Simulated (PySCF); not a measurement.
How methods differ on the ionisation energy of Am(93+)

Am(93+) 1s2 (1S) → Am(94+) 1s1 (2S), as a difference of total energies. All numbers are calculated (PySCF 2.14, the spin-free X2C one-electron Hamiltonian (Gaussian nucleus), in an even-tempered Gaussian basis (16 s from 360 bohr⁻², ratio 2.2; 7 p from 540 bohr⁻², ratio 2.4; 4 d from 1600 bohr⁻², ratio 2.4; 3 f from 2400 bohr⁻², ratio 2.4; 3 g from 3600 bohr⁻², ratio 2.4)). Correlated levels: nothing frozen; virtual orbitals above 40 to 60 times the deepest correlated orbital energy dropped. The calculations carry no spin-orbit coupling.

```csv
method,ionisation energy (eV)
UHF,140227.5
LDA,140103.6
PBE,140263.4
PBE0,140254.6
B97-3,140261.6
BLYP,140276.5
SCS-MP2 (all electrons),140230.9
```

Task: Estimate what MP2 (all electrons) gives.

Result: 140230.3 eV, closest to SCS-MP2 (all electrons) among the rows shown.

Task: Estimate what r2SCAN gives.

Result: 140257.6 eV, closest to PBE0 among the rows shown.

For this ion Breit and QED terms and the two-electron picture change, all absent here, outweigh the differences among the correlated methods.

For comparison: 139769.5 ± 0.7 eV (theoretical estimate listed by NIST; NIST Atomic Spectra Database, ionization energies).
